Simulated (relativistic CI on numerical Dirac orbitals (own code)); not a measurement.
Rn³⁶⁺: q coefficients and field-shift factors

Calculated at this level of theory: Dirac-Coulomb-Breit CI, separate exchange-only KLI orbitals for each configuration, derivatives by finite differences, unscaled Slater integrals, QED left out (own radial code, finite nucleus).

Configurations in the expansion (outside the closed core [Ar] 3d10 4p6 4d10): 4s2 4f4, 4s2 4f3 5s, 4s2 4f3 5p, 4s2 4f2 5s2, 4s2 4f2 5s 5p, 4s 4f3 5s2, 4f4 5s2. Levels of other configurations are missing.

With x = (α/α₀)² − 1 an excitation energy changes as ω = ω₀ + qx; K = 2q/ω₀ is the relative enhancement. Terms are leading LS components, so labels can repeat. The field-shift factor is F = δν/δ⟨r²⟩ for the transition from the lowest level.

Lowest level 4s2 4f4 5I_4.

```tsv
Level	ω₀ (cm⁻¹)	q (cm⁻¹)	F (GHz/fm²)
4s2 4f4 3F_2	47521.9	-9166	0.175
4s2 4f4 5I_5	49747.7	62370	4.45
4s2 4f4 5I_6	78352.7	75720	5.71
4s2 4f4 3G_4	82422.5	47910	4.1
4s2 4f4 5F_1	87026.8	57870	4.73
4s2 4f4 3K_7	91289.5	66920	5.43
4s2 4f4 5F_3	98499.6	57890	4.93
4s2 4f4 3K_8	99262.0	59510	5.14
4s2 4f4 5G_2	102475.0	56500	4.91
4s2 4f4 5G_3	107084.2	57870	5.05
4s2 4f4 5S_2	111524.1	66140	5.62
4s2 4f4 3G_5	125597.9	69560	6.07
4s2 4f4 3P_0	129278.1	1968	2.13
4s2 4f4 3K_6	130467.6	110500	8.56
4s2 4f4 5I_7	141728.9	122900	9.5
4s2 4f4 5F_4	142137.5	92110	7.63
4s2 4f4 5I_8	151388.3	124700	9.78
4s2 4f4 5G_4	163134.6	116800	9.42
4s2 4f4 5F_2	166765.6	120500	9.67
4s2 4f4 3G_3	168684.4	122200	9.81
4s2 4f4 5D_1	171243.5	65650	6.51
4s2 4f4 5G_5	171642.9	107000	8.99
4s2 4f4 3F_4	171811.1	74050	7.04
```

At this charge energies of transitions that change n are usually good to better than 1 %, and those within a shell (Δn = 0) to a few per cent. Terms inside the open d or f shell come out 10 to 20 % too wide with unscaled integrals.

(1) Which transition from the lowest level has the largest |K|?

Results:

(1) 4s2 4f4 5I_5 at 49747.7 cm⁻¹, K = 2.51.
